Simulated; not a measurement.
Nudged elastic band run: GeH16C40

Input:

```yaml
crystal:
  lattice:
    - [5.048742, 0.0, 0.0]
    - [0.0, 10.097485, 0.0]
    - [0.0, 0.0, 16.1647]
  atoms:
    - { symbol: H, position: [0.4277868, 0.0, 0.0618632] }
    - { symbol: H, position: [0.0722132, 0.0, 0.0618632] }
    - { symbol: H, position: [0.9277868, 0.0, 0.0618632] }
    - { symbol: H, position: [0.5722132, 0.0, 0.0618632] }
    - { symbol: H, position: [0.4277868, 0.25, 0.0618632] }
    - { symbol: H, position: [0.0722132, 0.25, 0.0618632] }
    - { symbol: H, position: [0.9277868, 0.25, 0.0618632] }
    - { symbol: H, position: [0.5722132, 0.25, 0.0618632] }
    - { symbol: H, position: [0.4277868, 0.5, 0.0618632] }
    - { symbol: H, position: [0.0722132, 0.5, 0.0618632] }
    - { symbol: H, position: [0.9277868, 0.5, 0.0618632] }
    - { symbol: H, position: [0.5722132, 0.5, 0.0618632] }
    - { symbol: H, position: [0.4277868, 0.75, 0.0618632] }
    - { symbol: H, position: [0.0722132, 0.75, 0.0618632] }
    - { symbol: H, position: [0.9277868, 0.75, 0.0618632] }
    - { symbol: H, position: [0.5722132, 0.75, 0.0618632] }
    - { symbol: C, position: [0.25, 0.0, 0.1011278] }
    - { symbol: C, position: [0.75, 0.0, 0.1011278] }
    - { symbol: C, position: [0.25, 0.25, 0.1011278] }
    - { symbol: C, position: [0.75, 0.25, 0.1011278] }
    - { symbol: C, position: [0.25, 0.5, 0.1011278] }
    - { symbol: C, position: [0.75, 0.5, 0.1011278] }
    - { symbol: C, position: [0.25, 0.75, 0.1011278] }
    - { symbol: C, position: [0.75, 0.75, 0.1011278] }
    - { symbol: C, position: [0.25, 0.125, 0.1563407] }
    - { symbol: C, position: [0.75, 0.125, 0.1563407] }
    - { symbol: C, position: [0.25, 0.375, 0.1563407] }
    - { symbol: C, position: [0.75, 0.375, 0.1563407] }
    - { symbol: C, position: [0.25, 0.625, 0.1563407] }
    - { symbol: C, position: [0.75, 0.625, 0.1563407] }
    - { symbol: C, position: [0.25, 0.875, 0.1563407] }
    - { symbol: C, position: [0.75, 0.875, 0.1563407] }
    - { symbol: C, position: [-0.0025659, 0.12645911, 0.20599633] }
    - { symbol: C, position: [0.50235975, 0.12719139, 0.20665483] }
    - { symbol: C, position: [0.00178659, 0.37499592, 0.21469658] }
    - { symbol: C, position: [0.4984624, 0.37498661, 0.21556073] }
    - { symbol: C, position: [-0.00254436, 0.62354401, 0.20599342] }
    - { symbol: C, position: [0.50235623, 0.6228238, 0.20664821] }
    - { symbol: C, position: [-0.00155824, 0.87498754, 0.21779034] }
    - { symbol: C, position: [0.50182197, 0.87499332, 0.2180641] }
    - { symbol: C, position: [-0.00380794, 0.0102373, 0.27041784] }
    - { symbol: C, position: [0.50433546, 0.01011599, 0.27102022] }
    - { symbol: C, position: [0.00051041, 0.24341888, 0.26563333] }
    - { symbol: C, position: [0.49978751, 0.24422769, 0.26702629] }
    - { symbol: C, position: [0.00050379, 0.50656358, 0.26562896] }
    - { symbol: C, position: [0.499837, 0.50574456, 0.26701796] }
    - { symbol: C, position: [-0.00383448, 0.73973038, 0.27041008] }
    - { symbol: C, position: [0.50430801, 0.73985543, 0.27101436] }
    - { symbol: C, position: [0.24983951, 0.06049712, 0.30986351] }
    - { symbol: C, position: [0.75067126, 0.05749874, 0.31391332] }
    - { symbol: C, position: [0.24925792, 0.19994376, 0.31094428] }
    - { symbol: C, position: [0.74944722, 0.21278563, 0.31720886] }
    - { symbol: C, position: [0.2492777, 0.55006729, 0.31089102] }
    - { symbol: C, position: [0.74949526, 0.53716295, 0.31720232] }
    - { symbol: C, position: [0.24980662, 0.68949899, 0.3098719] }
    - { symbol: C, position: [0.7506641, 0.69246382, 0.31389844] }
    - { symbol: Ge, position: [-0.15956245, 0.37491666, 0.40199552] }
basis:
  ecutwfc: 420.0
kpoints:
  mp_grid: { grid: [2, 1, 1] }
hamiltonian:
  xc: pbesol
  pseudopotentials: { kind: paw, paw: { folder: soft_1 } }
scf:
  occupations: { method: fermi_dirac, width: 0.02 }
  lower_state_search: "off"
neb:
  images: 3
  f_tol: 0.05
  initial_path: idpp
  max_iterations: 69
  constraints:
    - { sites: [0, 1, 2, 3, 4, 5, 6, 7, 8, 9, 10, 11, 12, 13, 14, 15, 16, 17, 18, 19, 20, 21, 22, 23, 24, 25, 26, 27, 28, 29, 30, 31] }
  final_atoms:
    - { symbol: H, position: [0.4277868, 0.0, 0.0618632] }
    - { symbol: H, position: [0.0722132, 0.0, 0.0618632] }
    - { symbol: H, position: [0.9277868, 0.0, 0.0618632] }
    - { symbol: H, position: [0.5722132, 0.0, 0.0618632] }
    - { symbol: H, position: [0.4277868, 0.25, 0.0618632] }
    - { symbol: H, position: [0.0722132, 0.25, 0.0618632] }
    - { symbol: H, position: [0.9277868, 0.25, 0.0618632] }
    - { symbol: H, position: [0.5722132, 0.25, 0.0618632] }
    - { symbol: H, position: [0.4277868, 0.5, 0.0618632] }
    - { symbol: H, position: [0.0722132, 0.5, 0.0618632] }
    - { symbol: H, position: [0.9277868, 0.5, 0.0618632] }
    - { symbol: H, position: [0.5722132, 0.5, 0.0618632] }
    - { symbol: H, position: [0.4277868, 0.75, 0.0618632] }
    - { symbol: H, position: [0.0722132, 0.75, 0.0618632] }
    - { symbol: H, position: [0.9277868, 0.75, 0.0618632] }
    - { symbol: H, position: [0.5722132, 0.75, 0.0618632] }
    - { symbol: C, position: [0.25, 0.0, 0.1011278] }
    - { symbol: C, position: [0.75, 0.0, 0.1011278] }
    - { symbol: C, position: [0.25, 0.25, 0.1011278] }
    - { symbol: C, position: [0.75, 0.25, 0.1011278] }
    - { symbol: C, position: [0.25, 0.5, 0.1011278] }
    - { symbol: C, position: [0.75, 0.5, 0.1011278] }
    - { symbol: C, position: [0.25, 0.75, 0.1011278] }
    - { symbol: C, position: [0.75, 0.75, 0.1011278] }
    - { symbol: C, position: [0.25, 0.125, 0.1563407] }
    - { symbol: C, position: [0.75, 0.125, 0.1563407] }
    - { symbol: C, position: [0.25, 0.375, 0.1563407] }
    - { symbol: C, position: [0.75, 0.375, 0.1563407] }
    - { symbol: C, position: [0.25, 0.625, 0.1563407] }
    - { symbol: C, position: [0.75, 0.625, 0.1563407] }
    - { symbol: C, position: [0.25, 0.875, 0.1563407] }
    - { symbol: C, position: [0.75, 0.875, 0.1563407] }
    - { symbol: C, position: [0.00235979, 0.12719139, 0.20665483] }
    - { symbol: C, position: [0.49743414, 0.12645911, 0.20599633] }
    - { symbol: C, position: [-0.00153756, 0.37498661, 0.21556073] }
    - { symbol: C, position: [0.50178663, 0.37499592, 0.21469658] }
    - { symbol: C, position: [0.00235627, 0.6228238, 0.20664821] }
    - { symbol: C, position: [0.49745568, 0.62354401, 0.20599342] }
    - { symbol: C, position: [0.00182201, 0.87499332, 0.2180641] }
    - { symbol: C, position: [0.4984418, 0.87498754, 0.21779034] }
    - { symbol: C, position: [0.0043355, 0.01011599, 0.27102022] }
    - { symbol: C, position: [0.4961921, 0.0102373, 0.27041784] }
    - { symbol: C, position: [-0.00021245, 0.24422769, 0.26702629] }
    - { symbol: C, position: [0.50051045, 0.24341888, 0.26563333] }
    - { symbol: C, position: [-0.00016296, 0.50574456, 0.26701796] }
    - { symbol: C, position: [0.50050383, 0.50656358, 0.26562896] }
    - { symbol: C, position: [0.00430805, 0.73985543, 0.27101436] }
    - { symbol: C, position: [0.49616556, 0.73973038, 0.27041008] }
    - { symbol: C, position: [0.2506713, 0.05749874, 0.31391332] }
    - { symbol: C, position: [0.74983955, 0.06049712, 0.30986351] }
    - { symbol: C, position: [0.24944726, 0.21278563, 0.31720886] }
    - { symbol: C, position: [0.74925796, 0.19994376, 0.31094428] }
    - { symbol: C, position: [0.2494953, 0.53716295, 0.31720232] }
    - { symbol: C, position: [0.74927774, 0.55006729, 0.31089102] }
    - { symbol: C, position: [0.25066414, 0.69246382, 0.31389844] }
    - { symbol: C, position: [0.74980666, 0.68949899, 0.3098719] }
    - { symbol: Ge, position: [0.34043759, 0.37491666, 0.40199552] }
  order_check: true
```

Command:

```bash
$ dft run input.yaml --threads 2 --pin off --max-ram 5120MiB --backend cpu --events-out ev --progress --plain --runs-dir out
```

Output, in part (warnings, iteration lines):

```
NEB end point (image 0): max|allowed force component| = 1.567e-2 eV/Å (the criterion of neb.relax_end_points is 1.000e-2)
NEB end point (image 4): max|allowed force component| = 1.564e-2 eV/Å (the criterion of neb.relax_end_points is 1.000e-2)
NEB iter   1: max|band force component| = 1.926e0 eV/Å  barrier→ = 0.8965 eV  barrier← = 0.8965 eV  Δτ_max = 0.2000 Å  (81 SCF iters)
NEB iter   2: max|band force component| = 1.203e0 eV/Å  barrier→ = 0.3802 eV  barrier← = 0.3802 eV  Δτ_max = 0.2000 Å  (42 SCF iters)
NEB iter   3: max|band force component| = 6.055e-1 eV/Å  barrier→ = 0.2668 eV  barrier← = 0.2668 eV  Δτ_max = 0.0889 Å  (53 SCF iters)
NEB iter   4: max|band force component| = 2.980e-1 eV/Å  barrier→ = 0.2169 eV  barrier← = 0.2169 eV  CI = image 1  Δτ_max = 0.2000 Å  (49 SCF iters)
NEB iter   5: max|band force component| = 3.631e-1 eV/Å  barrier→ = 0.1608 eV  barrier← = 0.1608 eV  CI = image 2  Δτ_max = 0.0999 Å  (49 SCF iters)
NEB iter   6: max|band force component| = 2.377e-1 eV/Å  barrier→ = 0.1795 eV  barrier← = 0.1795 eV  CI = image 2  Δτ_max = 0.1002 Å  (46 SCF iters)
NEB iter   7: max|band force component| = 2.764e-1 eV/Å  barrier→ = 0.1519 eV  barrier← = 0.1519 eV  CI = image 2  Δτ_max = 0.1003 Å  (40 SCF iters)
NEB iter   8: max|band force component| = 2.923e-1 eV/Å  barrier→ = 0.1409 eV  barrier← = 0.1409 eV  CI = image 2  Δτ_max = 0.2000 Å  (36 SCF iters)
[... lines left out ...]
NEB iter  39: max|band force component| = 1.863e0 eV/Å  barrier→ = 0.3398 eV  barrier← = 0.3398 eV  CI = image 1  Δτ_max = 0.2000 Å  (15 SCF iters)
NEB iter  40: max|band force component| = 1.289e0 eV/Å  barrier→ = 0.3019 eV  barrier← = 0.3019 eV  CI = image 1  Δτ_max = 0.2000 Å  (32 SCF iters)
```

The calculation hadn't finished when its time ran out. The band force fell under the threshold earlier too, but the program's further tests of the path sent the band on. The band didn't meet its force threshold, so its energies are provisional: the largest band force was still 1.29 eV/Å, and over the last iterations the top moved between 0.14 and 0.34 eV. Neighbouring images lie up to 1.8 Å apart, so the band is torn or far too coarse. Inner images lie below an end point, which means an intermediate or an end that isn't the lowest structure nearby. Limits of this set-up: coarse k mesh, thin slab, slab without dipole correction, PAW files made for another functional.

Final band (atoms are numbered from 1 in the order of the input):

```json
{"image": "0", "path coordinate (Å)": "0.00", "energy (eV)": "0.00", "C52–Ge57 (Å)": "2.18", "C54–Ge57 (Å)": "2.18", "C51–Ge57 (Å)": "3.09"}
{"image": "1", "path coordinate (Å)": "1.23", "energy (eV)": "0.30", "C52–Ge57 (Å)": "3.03", "C54–Ge57 (Å)": "1.99", "C51–Ge57 (Å)": "3.69"}
{"image": "2", "path coordinate (Å)": "3.02", "energy (eV)": "-0.48", "C52–Ge57 (Å)": "4.16", "C54–Ge57 (Å)": "2.00", "C51–Ge57 (Å)": "4.37"}
{"image": "3", "path coordinate (Å)": "4.54", "energy (eV)": "0.14", "C52–Ge57 (Å)": "3.13", "C54–Ge57 (Å)": "2.45", "C51–Ge57 (Å)": "2.77"}
{"image": "4", "path coordinate (Å)": "6.06", "energy (eV)": "0.00", "C52–Ge57 (Å)": "3.09", "C54–Ge57 (Å)": "3.09", "C51–Ge57 (Å)": "2.18"}
```

Run time: 51 min on 2 threads of Arm Neoverse V2, with other jobs on the host, peak memory 2.4 GiB.
